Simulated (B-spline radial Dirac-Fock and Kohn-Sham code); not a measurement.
Photoemission from Sg at 1000 eV, detector at θ = 54.7°, φ = 180°

System: neutral seaborgium in the configuration 1s2 2s2 2p6 3s2 3p6 3d10 4s2 4p6 4d10 4f14 5s2 5p6 5d10 5f14 6s2 6p6 6d4 7s2 (predicted ground configuration). Method: Dirac-Hartree-Slater photoionisation with a Latter tail; cross sections with all multipoles, angular parameters from the dipole term and its interference with E2. Computed with a radial finite-basis atomic code. Thresholds are orbital energies of the model. For linearly polarised light dσ/dΩ = σ/(4π) [1 + β P₂(cos θ) + (δ + γ cos²θ) sin θ cos φ], with θ from the polarisation vector and φ the angle between the beam and the projection of the electron momentum on the plane normal to the polarisation. The dipole factor is 1 + βP₂ and the non-dipole term is the rest of the bracket. Open shells are filled statistically over j.

| subshell | threshold (eV) | σ (kb) | β | γ | δ | dipole factor | non-dipole term | dσ/dΩ (kb/sr) |
| --- | --- | --- | --- | --- | --- | --- | --- | --- |
| 4f5/2 | 797.8 | 1430 | 0.46 | -0.03 | -0.003 | 1.000 | +0.010 | 115 |
| 4f7/2 | 771.0 | 1870 | 0.40 | -0.03 | -0.006 | 1.000 | +0.012 | 150 |
| 5s | 590.8 | 19.0 | 0.36 | 0.40 | 0.021 | 1.000 | -0.125 | 1.33 |
| 5p1/2 | 499.1 | 12.5 | -0.02 | 0.12 | 0.076 | 1.000 | -0.094 | 0.904 |
| 5p3/2 | 351.3 | 77.6 | 0.45 | 0.23 | 0.061 | 1.000 | -0.112 | 5.49 |
| 5d3/2 | 216.3 | 76.0 | 0.19 | 0.20 | 0.076 | 1.000 | -0.116 | 5.34 |
| 5d5/2 | 194.6 | 125 | 0.79 | 0.29 | 0.041 | 1.001 | -0.114 | 8.79 |
| 5f5/2 | 39.44 | 145 | 0.78 | -0.02 | 0.002 | 1.001 | +0.004 | 11.6 |
| 5f7/2 | 35.47 | 187 | 0.84 | -0.03 | 0.004 | 1.001 | +0.006 | 15.0 |
| 6s | 96.06 | 5.31 | 0.73 | 0.55 | 0.011 | 1.001 | -0.159 | 0.356 |
| 6p1/2 | 65.76 | 3.05 | 0.26 | 0.51 | 0.017 | 1.000 | -0.154 | 0.205 |
| 6p3/2 | 39.22 | 14.4 | 0.71 | 0.32 | 0.028 | 1.001 | -0.109 | 1.02 |
| 6d3/2 | 7.11 | 2.67 | 0.41 | 0.25 | 0.038 | 1.000 | -0.098 | 0.191 |
| 6d5/2 | 5.48 | 3.74 | 0.97 | 0.29 | 0.017 | 1.001 | -0.092 | 0.271 |
| 7s | 8.62 | 0.579 | 0.79 | 0.57 | 0.010 | 1.001 | -0.163 | 0.0386 |
